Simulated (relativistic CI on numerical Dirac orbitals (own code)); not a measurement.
## Rn XLV: sensitivity of the levels to the model

Base calculation: Dirac-Coulomb-Breit CI, orbitals from a KLI potential per configuration, a model potential for QED, unscaled Slater integrals.

CI space (outside the closed core [Ar] 3d10): 4s2 4p6 4d6, 4s2 4p6 4d5 4f, 4s2 4p5 4d7, 4s2 4p4 4d8, 4s 4p6 4d7, 4s 4p6 4d6 4f, 4p6 4d8, 4s 4p5 4d8, 4s2 4p6 4d5 5s, 4s2 4p6 4d5 5d, 4s2 4p4 4d7 5s, 4s2 4p6 4d4 5s2, 4s 4p6 4d6 5s, 4s2 4p6 4d5 6s, 4p6 4d7 5s, 4p6 4d7 5p. Levels of other configurations are missing.

The lowest level and the first level of each name with at least 55 % of one term (blank where a level has no safe partner in the second run):

```tsv
Level	Base (cm⁻¹)	Shift (cm⁻¹)
4s2 4p6 4d6 3F_4	0	0
4s2 4p6 4d6 3P_0	97403	+7
4s2 4p6 4d6 5D_3	288005	-2
4s2 4p6 4d6 3G_5	331775	-4
4s2 4p6 4d6 3H_6	335613	-5
4s2 4p6 4d6 3P_1	412506	+2
4s2 4p6 4d6 3F_3	422922	+2
4s2 4p6 4d6 5D_2	598543	-2
4s2 4p6 4d6 5D_0	609137	-1
4s2 4p6 4d6 3H_5	648639	-4
4s2 4p6 4d6 1I_6	666669	-6
4s2 4p6 4d6 1D_2	823319	+4
4s2 4p6 4d6 1S_0	890365	+7
4s2 4p5 4d7 5G°_6	1961419	+1697
```

At this charge energies of transitions that change n are usually good to better than 1 %, and those within a shell (Δn = 0) to a few per cent.

Task: One thing was changed in a second run, which moved the levels as shown. Which?
A. QED terms removed
B. one mean potential for all configurations
C. P86 correlation estimate
D. Breit term removed
E. configuration mixing switched off

Result: C. P86 correlation estimate. A correlation estimate moves all levels of a configuration together before mixing; mixed levels move by a weighted share.

LS names give the leading component of a level, which can be under half, so a name can repeat, a term be missing and a line seem to break the LS rules.

Cost: of two timed runs behind this, the shorter took 4.9 s of wall time and the longer 5 s, on one thread (processor not recorded).
